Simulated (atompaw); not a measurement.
# Logarithmic derivatives: gallium (Ga), PAW (atompaw)

```json
{"Element": "Ga", "Generator": "atompaw 4.2.0.5", "Type": "PAW", "Functional": "PBE", "Relativity": "scalar-relativistic", "Frozen core": "[Ar] 3d10", "Valence charge": "3", "Reference configuration": "4s2 4p0.5 (charge +0.5)", "Partial waves": "4s (bound): rc 2.75 bohr; 4s channel at 3.15 Ry: rc 2.75 bohr; 4p (bound): rc 2.75 bohr; 4p channel at 0.55 Ry: rc 2.75 bohr", "Local potential": "bessel scheme, radius 2.60 bohr", "Core correction": "smooth core density matched at 2.65 bohr", "Augmentation charge": "besselshape compensation charge, radius 2.50 bohr; PAW radius 2.75 bohr; waves and projectors: custom polynom2 7 10 vanderbiltortho"}
```

The phase is arctan(r·u′/u) with u = r·R(r), unwrapped; energies in Ry, scanned from -3 to 5 Ry. A pole is an energy at which the radial function vanishes at the test radius. The pseudo phase is shifted by a multiple of π to meet the all-electron one at the reference energy, and phase errors are pseudo minus all-electron; the curves can meet again beyond the range given. Levels narrower than the energy grid can be missing from the lists of poles.

**Question.** For each channel, where are the poles, and over which energies does the pseudopotential scatter like the atom?

**Answer.**

| channel | radius (bohr) | reference energy (Ry) | poles, all-electron | poles, pseudo | unbroken range about the reference energy with phases within 0.05 rad | phase error 1 Ry above the reference energy (rad) |
| --- | --- | --- | --- | --- | --- | --- |
| s | 2.75 | -0.91 | -0.08 | -0.08 | the whole range | -0.001 |
| p | 2.75 | -0.41 | 0.93 | 0.93 | below 3.4 | -0.000 |

Phases in the s channel:

```json
{"E (Ry)": "-3.00", "all-electron": "1.299", "pseudo": "1.300"}
{"E (Ry)": "-2.52", "all-electron": "1.249", "pseudo": "1.249"}
{"E (Ry)": "-2.04", "all-electron": "1.153", "pseudo": "1.153"}
{"E (Ry)": "-1.56", "all-electron": "0.891", "pseudo": "0.891"}
{"E (Ry)": "-1.08", "all-electron": "-0.399", "pseudo": "-0.400"}
{"E (Ry)": "-0.60", "all-electron": "-1.350", "pseudo": "-1.350"}
{"E (Ry)": "-0.12", "all-electron": "-1.561", "pseudo": "-1.561"}
{"E (Ry)": "0.36", "all-electron": "-1.663", "pseudo": "-1.663"}
{"E (Ry)": "0.84", "all-electron": "-1.743", "pseudo": "-1.744"}
{"E (Ry)": "1.32", "all-electron": "-1.835", "pseudo": "-1.837"}
{"E (Ry)": "1.80", "all-electron": "-1.980", "pseudo": "-1.983"}
{"E (Ry)": "2.28", "all-electron": "-2.310", "pseudo": "-2.317"}
{"E (Ry)": "2.76", "all-electron": "-3.261", "pseudo": "-3.265"}
{"E (Ry)": "3.24", "all-electron": "-4.113", "pseudo": "-4.113"}
{"E (Ry)": "3.72", "all-electron": "-4.398", "pseudo": "-4.400"}
{"E (Ry)": "4.20", "all-electron": "-4.521", "pseudo": "-4.527"}
{"E (Ry)": "4.68", "all-electron": "-4.591", "pseudo": "-4.601"}
```

Timing: the atompaw run behind this took 2.4 s of wall time on one thread (processor not recorded). The command was `atompaw < Ga.input > Ga.log`.
